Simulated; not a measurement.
Computed with an electronic-structure code on PBE0-D4/def2-TZVP structures; ΔE is electronic, products minus reactants. CCSD(T)/CBS is the MP2 limit (def2-TZVPP, def2-QZVPP) plus CCSD(T) − MP2 in def2-TZVPP, frozen cores. This one scheme is used for every species. DFT in def2-TZVPP. B3LYP here is the variant with VWN-RPA as its local correlation; programs differ in this. For Se outer-core shells are correlated without core-valence functions, which leaves a few kJ/mol of doubt a bond. Scalar relativity is left out up to krypton. One conformer a species, not always the lowest.

`FB[SeH]` + `CC` → `CCB[SeH]` + H–F  (formal exchange of groups at a B–F bond)

| level | ΔE (kcal/mol) |
| --- | --- |
| PBE-D4 | 29.9 |
| B2PLYP | 32.7 |
| PBE | 31.2 |
| PBE0 | 30.8 |
| B3LYP | 34.2 |
| HF/def2-TZVPP | 36.1 |
| MP2/def2-QZVPP | 28.6 |
| SCS-MP2/def2-QZVPP | 30.3 |

(1) What does CCSD(T)/CBS give? (Estimate.)

Largest T1 diagnostic among the species: 0.012.

## Answers

(1) The calculation gave: +29.0 kcal/mol. The listed levels differ from it by 0.9, 3.7, 2.2, 1.8, 5.2, 7.1, -0.4, 1.3 kcal/mol.

The D4 term adds −2.1 kcal/mol with B3LYP and −1.2 kcal/mol with PBE0; it sums over pairs of atoms, weighted by their polarisabilities, and B3LYP, whose exchange is more repulsive, gets the larger term. In def2-TZVPP, CCSD(T) changes the Hartree–Fock value by −6.0 kcal/mol (the triples alone add −0.6 kcal/mol) and MP2 changes it by −6.8 kcal/mol.

CCSD(T)/CBS has its own doubt, a few kJ/mol and more with outer-core shells, so smaller differences from it don't rank the levels.

Wall times of runs on species here (2 to 11 atoms): PBE-D4/def2-TZVPP single point (4 runs), 0.2 to 2.5 s each on 2 to 4 threads; PBE0-D4/def2-TZVP relaxation (4 runs), 0.76 to 18 s each on 2 to 4 threads; MP2/def2-QZVPP single point (2 runs), 8 to 23 s each on 2 to 4 threads; CCSD(T)/def2-QZVPP single point (2 runs), 0.75 s to 4.8 min each on 2 threads. The processor was Arm Neoverse V1 (where recorded). Some hosts were shared, and the program was a development build.
